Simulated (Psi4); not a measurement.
Interaction energy at the lowest point of the other level's approach curve of weakly bound pairs, at PBE and at SAPT0.

Values in kJ/mol, from Psi4. Where two bases are given, the first is that of PBE. SAPT0 is a level with its own limits. The orientations were chosen at GFN2-xTB, which favours that level's own wells.

```
system                                           basis   PBE  SAPT0  PBE − SAPT0
-----------------------------  -----------------------  ----  -----  -----------
C1CC1.[H][H] singlet           def2-TZVP / jun-cc-pVDZ  -1.5   -1.4         -0.1
C.C#C singlet                  def2-TZVP / jun-cc-pVDZ  -1.2   -1.1         -0.2
O=CO.[SeH2] singlet            def2-TZVP / jun-cc-pVDZ  -5.0   -7.8          2.8
FC(F)F.[SiH3][SiH3] singlet    def2-TZVP / jun-cc-pVDZ  -0.8   -0.6         -0.2
C=O.[SiH3][SiH3] singlet       def2-TZVP / jun-cc-pVDZ  -1.3   -3.8          2.5
ClCl.F[Si](F)(F)F singlet      def2-TZVP / jun-cc-pVDZ  -1.6   -2.2          0.5
O[Si](O)(O)O.[H][H] singlet    def2-TZVP / jun-cc-pVDZ  -1.4   -1.1         -0.3
O=S=O.[GeH4] singlet           def2-TZVP / jun-cc-pVDZ  -1.1   -2.5          1.4
CCC.[SeH2] singlet             def2-TZVP / jun-cc-pVDZ  -1.4   -2.8          1.4
O[Si](O)(O)O.[SiH3]Cl singlet  def2-TZVP / jun-cc-pVDZ  -8.4  -13.9          5.5
```

Question: What do these rows say about the size and sign of the difference from SAPT0?

Answer: The mean difference from SAPT0 is 1.3 kJ/mol (median 0.9) and the mean absolute one 1.5 kJ/mol (median 0.9); PBE lies above in 6 and below in 4 of 10 cases. It is closest for C1CC1.[H][H] singlet (-0.1), C.C#C singlet (-0.2), FC(F)F.[SiH3][SiH3] singlet (-0.2) and furthest off for O[Si](O)(O)O.[SiH3]Cl singlet (5.5), O=CO.[SeH2] singlet (2.8), C=O.[SiH3][SiH3] singlet (2.5).
